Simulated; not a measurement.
Isolated molecules relaxed with PBE0-D4/def2-TZVP; ΔE leaves out vibrations. CCSD(T)/CBS adds triple-zeta CCSD(T) − MP2 to the extrapolated MP2 energy (def2 sets, frozen cores). Functionals use def2-TZVPP. B3LYP here is the variant with VWN-RPA as its local correlation; programs differ in this. For Ge outer-core shells are correlated without core-valence functions, which leaves a few kJ/mol of doubt a bond. Scalar relativity is left out up to krypton. Each species was taken in one conformer, which may not be the lowest.

`OC(F)(F)[SiH2]Cl` + `F[SiH2]C#[C][GeH3]` → `F[SiH2]C#C[SiH2]Cl` + `O[C](F)(F)[GeH3]`  (redistribution)

| level | ΔE (kJ/mol) | difference from CCSD(T)/CBS |
| --- | --- | --- |
| PBE-D4 | -1.8 | -2.6 |
| PBE0-D4 | 0.5 | -0.3 |
| B3LYP-D4 | -0.2 | -1.0 |
| ωB97X-V | 3.5 | 2.7 |
| B2PLYP | 0.6 | -0.2 |
| r2SCAN | -2.5 | -3.3 |
| PBE0 | 0.0 | -0.8 |
| B3LYP | -1.1 | -1.9 |
| HF/def2-TZVPP | 6.2 | 5.4 |
| MP2/def2-TZVPP | 2.3 | 1.5 |
| HF/def2-QZVPP | 5.5 | 4.7 |
| MP2/def2-QZVPP | 0.7 | -0.1 |
| SCS-MP2/def2-QZVPP | 1.6 | 0.8 |
| HF/CBS(def2) | 5.4 | 4.6 |
| MP2/CBS(def2) | -0.1 | -0.9 |
| CCSD/CBS(def2) | 1.4 | 0.6 |
| CCSD(T)/CBS | 0.8 | 0 |

Largest T1 diagnostic among the species: 0.012.

In def2-TZVPP, CCSD(T) changes the Hartree–Fock value by −3.1 kJ/mol (the triples alone add −0.6 kJ/mol) and MP2 changes it by −3.9 kJ/mol.

CCSD(T)/CBS has its own doubt, a few kJ/mol and more with outer-core shells, so smaller differences from it don't rank the levels.

Wall-clock times of runs on species here (9 to 10 atoms): PBE-D4/def2-TZVPP single point (4 runs), 2.3 to 5.5 s each; B3LYP-D4/def2-TZVPP single point (4 runs), 4.2 to 13 s each; PBE0-D4/def2-TZVP relaxation (4 runs), 31 to 65 s each; PBE0-D4/def2-TZVP vibrational analysis (2 runs), 4 to 9 min each. They ran on 2 to 4 threads of Arm Neoverse V1 or Intel Xeon Platinum 8259CL (where recorded). Some hosts were shared, so the times are rough. The program was a development build.
